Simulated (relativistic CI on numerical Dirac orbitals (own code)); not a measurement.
**Energy levels of Es XCVII**

These numbers are calculated, not measured: Dirac-Coulomb-Breit CI, KLI orbitals optimised for each configuration, a model potential for QED, unscaled Slater integrals (own radial code, finite nucleus).

Configurations in the expansion (outside the closed core 1s2): 2s, 2p, 3s, 3p, 3d, 4s, 4p, 4d, 4f, 5s, 5p, 5d, 5f, 5g. Levels of other configurations are missing.

The lowest level is 2s 2S_1/2, with 100 % of that term; Hund's rules for 2s give 2S with J = 1/2, in agreement.

```
No.  Configuration  Term    J  E (10³ cm⁻¹)    %  Lifetime (s)
  1             2s    2S  1/2             0  100              
  2             2p   2P°  1/2          2574  100      5.24e-11
  3             2p   2P°  3/2         51234  100      4.91e-15
  4             3s    2S  1/2        183039  100      6.79e-16
  5             3p   2P°  1/2        183685  100      3.25e-16
  6             3p   2P°  3/2        198244  100      7.31e-16
  7             3d    2D  3/2        198318  100      1.45e-16
  8             3d    2D  5/2        201822  100      1.76e-16
  9             4s    2S  1/2        244606  100      1.06e-15
 10             4p   2P°  1/2        244857  100      5.72e-16
 11             4p   2P°  3/2        250911  100      1.13e-15
 12             4d    2D  3/2        250945  100      3.29e-16
 13             4f   2F°  5/2        252437  100      7.43e-16
 14             4d    2D  5/2        252439  100      4.04e-16
 15             4f   2F°  7/2        253140  100      7.91e-16
 16             5s    2S  1/2        272142  100      1.75e-15
 17             5p   2P°  1/2        272264  100      1.00e-15
 18             5p   2P°  3/2        275319  100      1.85e-15
 19             5d    2D  3/2        275337  100      6.29e-16
 20             5f   2F°  5/2        276102  100      1.41e-15
 21             5d    2D  5/2        276103  100      7.74e-16
 22             5g    2G  7/2        276463  100      2.52e-15
 23             5f   2F°  7/2        276464  100      1.51e-15
 24             5g    2G  9/2        276675  100      2.59e-15
```

Energies count from the lowest computed level; ° marks odd parity; lifetimes are radiative, by E1, M1, E2, M2 decay to levels of this space only.

The mean weight of the leading LS term, summed over parents, in these 24 levels is 100 %, and that of the leading jj configuration (from the same eigenvectors) 100 %.

At this charge energies of transitions that change n are usually good to better than 1 %, and those within a shell (Δn = 0) to a few per cent.

Timing: the calculation behind this took 0.41 s (wall time) on one thread (processor not recorded).
